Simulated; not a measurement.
Isolated molecules relaxed with PBE0-D4/def2-TZVP; ΔE leaves out vibrations. CCSD(T)/CBS is the MP2 limit (def2-TZVPP, def2-QZVPP) plus CCSD(T) − MP2 in def2-TZVPP, frozen cores. This one scheme is used for every species. Functionals use def2-TZVPP. One conformer a species, not always the lowest.

Reaction (ligand exchange at the Si–C bond): `CC#C[SiH2]C` + `BN[SiH](C)C` → `BN([SiH2]C)[SiH](C)C` + `C#CC`

`CC#C[SiH2]C`:

Cartesian coordinates in Å:
```
C 2.613 -1.096 -0.941
C 1.484 -0.432 -0.322
C 0.544 0.125 0.196
Si -0.883 0.953 0.963
C -2.478 0.389 0.172
H 3.411 -0.382 -1.161
H 2.318 -1.573 -1.878
H 3.020 -1.866 -0.281
H -0.890 0.641 2.418
H -0.720 2.423 0.807
H -2.480 0.619 -0.896
H -3.333 0.888 0.633
H -2.605 -0.689 0.289
```

`BN[SiH](C)C`:

Cartesian coordinates in Å:
```
B 0.414 -0.488 -2.243
N 0.028 -1.035 -1.018
Si 0.166 -0.348 0.592
C -1.537 -0.135 1.327
C 1.089 1.265 0.517
H 0.924 0.595 -2.273
H 0.230 -1.107 -3.253
H -0.394 -1.953 -1.060
H 0.917 -1.327 1.431
H -1.473 0.231 2.355
H -2.124 0.580 0.746
H -2.082 -1.082 1.346
H 0.553 2.003 -0.083
H 1.203 1.666 1.528
H 2.084 1.137 0.088
```

`BN([SiH2]C)[SiH](C)C`:

```xyz
21

B     0.293   -2.141    0.819
N     0.196   -0.897    0.171
Si    1.668    0.056    0.064
C     2.089    0.842    1.698
Si   -1.330   -0.297   -0.470
C    -1.274   -0.256   -2.334
C    -1.667    1.408    0.217
H     1.360   -2.505    1.241
H    -0.675   -2.837    0.957
H     2.781   -0.810   -0.404
H     1.438    1.116   -0.959
H     2.244    0.076    2.462
H     3.005    1.435    1.619
H     1.283    1.500    2.031
H    -2.383   -1.241   -0.015
H    -0.489    0.415   -2.692
H    -1.080   -1.252   -2.739
H    -2.227    0.095   -2.740
H    -1.708    1.389    1.309
H    -2.627    1.782   -0.149
H    -0.897    2.122   -0.085
```

`C#CC`:

Cartesian coordinates in Å:
```
C 1.277 1.109 -0.176
C 0.376 0.326 -0.052
C -0.713 -0.619 0.098
H 2.075 1.803 -0.286
H -1.420 -0.281 0.859
H -1.257 -0.738 -0.841
H -0.337 -1.600 0.398
```

Is it downhill or uphill in electronic energy at CCSD(T)/CBS, and by how much? (Estimate.)

Computed: Downhill: ΔE = -1.8 kcal/mol.

What do these levels give: ωB97X-V, r2SCAN, HF/def2-TZVPP, MP2/def2-TZVPP, CCSD(T)/def2-TZVPP, HF/def2-QZVPP? (Estimate.)

The calculation gave: ωB97X-V -1.3, r2SCAN 1.0, HF/def2-TZVPP 0.9, MP2/def2-TZVPP -1.6, CCSD(T)/def2-TZVPP -1.5, HF/def2-QZVPP 0.7 kcal/mol.

Largest T1 diagnostic among the species: 0.011.

From PBE to PBE0 (25 % exact exchange), in def2-TZVPP and without D4, ΔE moves by −1.0 kcal/mol. In def2-TZVPP, CCSD(T) changes the Hartree–Fock value by −2.4 kcal/mol (the triples alone add −0.2 kcal/mol) and MP2 changes it by −2.5 kcal/mol.

Wall times of runs on species here (7 to 21 atoms): PBE0-D4/def2-TZVPP single point (4 runs), 0.75 to 9 s each on 4 threads, plus one NVIDIA H100 GPU for one of the runs; wB97X-V/def2-TZVPP single point (4 runs), 2.1 to 9 s each on 4 threads, plus one NVIDIA H100 GPU for one of the runs; MP2/def2-QZVPP single point (3 runs), 12 to 29 s each on 4 threads, plus one NVIDIA H100 GPU for one of the runs; PBE0-D4/def2-TZVP relaxation (4 runs), 4.9 to 52 s each on 4 threads, plus one NVIDIA H100 GPU for one of the runs; CCSD(T)/def2-TZVPP single point (4 runs), 7 s to 12 min each on 4 threads, plus one NVIDIA H100 GPU for one of the runs; PBE0-D4/def2-TZVP vibrational analysis (2 runs), 21 s to 3.4 min each on 4 threads. They ran on various AMD EPYC and Arm Neoverse processors. The hosts and some GPUs were shared, so the times are rough. The program was a development build.
